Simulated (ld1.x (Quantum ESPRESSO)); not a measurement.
# Pseudopotential generation for rhodium: ultrasoft, LDA (PZ), fully relativistic.

ld1.x (Quantum ESPRESSO) 7.5 was run on this input:

```
&input
   title='Rh', zed=45., rel=2, dft='PZ', iswitch=3,
   config='[Kr] 4d8 5s0.75 5p0.25', rel_dist='average',
   nld=5, rlderiv=2.40, eminld=-6.0, emaxld=5.0, deld=0.02
 /
 &inputp
   pseudotype=3, tm=.true., lloc=-1, rcloc=1.50,
   nlcc=.true., new_core_ps=.true., rcore=1.00,
   which_augfun='PSQ', rmatch_augfun_nc=.true.,
   file_pseudopw='Rh.UPF', file_wfcaegen='ae.wfc', file_wfcncgen='nc.wfc', file_beta='beta', file_chi='chi', file_wfcusgen='us.wfc'
 /
6
5S  1  0   0.75   0.00  1.80  2.20  0.0
5S  1  0   0.00   2.15  1.80  2.20  0.0
4P  2  1   6.00   0.00  1.55  1.75  0.0
5P  3  1   0.25   0.00  1.55  1.75  0.0
4D  3  2   8.00   0.00  1.85  2.00  0.0
4D  3  2   0.00   0.40  1.85  2.00  0.0
 &test
   configts(1)='4p6 4d8 5s0.75 5p0.25'
 /
```

Command:

```bash
ld1.x < Rh.in > Rh.out
```

Resulting log (shortened: banner, matrices, multipoles, cross overlaps and the repeated all-electron block are left out):

```
[... start of the log left out ...]

     Wfc 4P LC norm =  0.99968885 SC norm =  0.00031100 missing  0.00000015

     Wfc 5P LC norm =  0.99998500 SC norm =  0.00001440 missing  0.00000060

     Wfc 5P LC norm =  0.99998637 SC norm =  0.00001057 missing  0.00000305

     Wfc 4D LC norm =  0.99983368 SC norm =  0.00016629 missing  0.00000003

     Wfc 4D LC norm =  0.99983828 SC norm =  0.00015892 missing  0.00000280
      Wfc-us  5S rcutus= 2.211  Estimated cut-off energy=    24.68 Ry
      Wfc-us  5S rcutus= 2.211  Estimated cut-off energy=    12.23 Ry
      Wfc-us  4P rcutus= 1.765  Estimated cut-off energy=    27.57 Ry
      Wfc-us  4P rcutus= 1.765  Estimated cut-off energy=    27.41 Ry
      Wfc-us  5P rcutus= 1.765  Estimated cut-off energy=    51.30 Ry
      Wfc-us  5P rcutus= 1.765  Estimated cut-off energy=    50.73 Ry
      Wfc-us  4D rcutus= 2.000  Estimated cut-off energy=    29.13 Ry
      Wfc-us  4D rcutus= 2.000  Estimated cut-off energy=    29.09 Ry
      Wfc-us  4D rcutus= 2.000  Estimated cut-off energy=    39.05 Ry
      Wfc-us  4D rcutus= 2.000  Estimated cut-off energy=    38.03 Ry

     Q pseudized with Bessel functions
     Expected ecutrho=     142.4962 due to l1=  1   l2=  2

       Warning: n=1, l=0 expected 0 nodes, found 1
       Setting wfc to zero for this iteration
       (This warning will only be printed once per wavefunction)

       Zero norm: self consistency problem; state:  5 (l=  0, j=0.5)

 %%%%%%%%%%%%%%%%%%%%%%%%%%%%%%%%%%%%%%%%%%%%%%%%%%%%%%%%%%%%%%%%%%%%%%%%%%%%%%
     Error in routine chargeps (1):
     negative rho
 %%%%%%%%%%%%%%%%%%%%%%%%%%%%%%%%%%%%%%%%%%%%%%%%%%%%%%%%%%%%%%%%%%%%%%%%%%%%%%

     stopping ...
```

The run stopped because the pseudo-density turned negative during the self-consistent test, most likely because a state had been found with a wrong node count and its wave set to zero before.

The run took about 0.15 s on one core of a shared server CPU.
